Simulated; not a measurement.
Values are calculated unless marked as measured or tabulated.
All-electron atom: Pu4+ in [Rn] 5f4 (the NIST ground configuration).

Code: a radial shooting solver on a logarithmic mesh with Libxc functionals. Model: Dirac Kohn-Sham, PBE, spin-unpolarised, spherical densities, point nucleus; open shells fill j = l - 1/2 first.

Energy parts (hartree):
total: -29689.3702
kinetic: 36898.8002
electron-nucleus: -76988.7308
Hartree: 10897.5920
exchange-correlation: -497.0316

Orbitals (lengths in bohr, moments of r in powers of bohr; r(90%) holds 90 % of the orbital's charge):
orbital  occ.  eigenvalue (hartree)       <r^4>  r(90%)   <1/r>
1s1/2       2             -4488.785   1.739e-07  0.0245   128.1
2s1/2       2             -846.3997  0.00002336  0.0866   32.51
2p1/2       2             -816.4730  0.00001330  0.0749   32.37
2p3/2       4             -659.7381  0.00002606  0.0889   23.36
3s1/2       2             -216.2826   0.0008304   0.210   11.79
3p1/2       2             -202.7377   0.0007025   0.202   11.67
3p3/2       4             -166.4151    0.001146   0.229   9.287
3d3/2       4             -145.2667   0.0007213   0.204   9.190
3d5/2       6             -137.9935   0.0008287   0.211   8.721
4s1/2       2             -56.94859     0.01667   0.442   5.052
4p1/2       2             -50.81794     0.01690   0.445   4.934
4p3/2       4             -41.24380     0.02630   0.497   4.116
4d3/2       4             -31.57342     0.02725   0.503   3.938
4d5/2       6             -29.82630     0.03075   0.518   3.774
4f5/2       6             -17.10636     0.03156   0.523   3.515
4f7/2       8             -16.64247     0.03345   0.530   3.453
5s1/2       2             -13.94625      0.2923   0.902   2.256
5p1/2       2             -11.52965      0.3478   0.943   2.143
5p3/2       4              -9.19946      0.5445    1.06   1.838
5d3/2       4              -5.67086      0.8917    1.20   1.620
5d5/2       6              -5.32201       1.017    1.24   1.557
5f5/2       4              -1.59018       5.838    1.91   1.075
5f7/2       0              -1.54490       6.372    1.95   1.051
6s1/2       2              -3.27290       6.387    1.95  0.9689
6p1/2       2              -2.54239       9.620    2.17  0.8698
6p3/2       4              -2.12339       15.68    2.45  0.7506
6d3/2       0              -1.25310       46.75    3.24  0.5682
6d5/2       0              -1.21091       52.74    3.34  0.5488
7s1/2       0              -1.15233       127.3    4.12  0.4355

The highest occupied level is 5f5/2 at -43.271 eV. The density falls to 0.001 e/bohr^3 at r = 3.37 bohr. Summed over all electrons, <r^2> = 46.81 bohr^2, which gives a Langevin (diamagnetic) susceptibility term of -37.1 x 10^-6 cm^3/mol. For comparison, the ionisation energy in NIST's Atomic Spectra Database is 49 eV (theoretical). In exact Kohn-Sham theory the highest level is minus the ionisation energy, but local and semilocal functionals leave it too shallow, through self-interaction and a potential that decays too fast; potentials with the right tail come closer.

Beside tabulated values, note that spin-unpolarised runs miss the spin-polarisation part of the exchange energy of open shells.

Cost: the run behind this took 0.26 s (wall time) on one thread (processor not recorded).
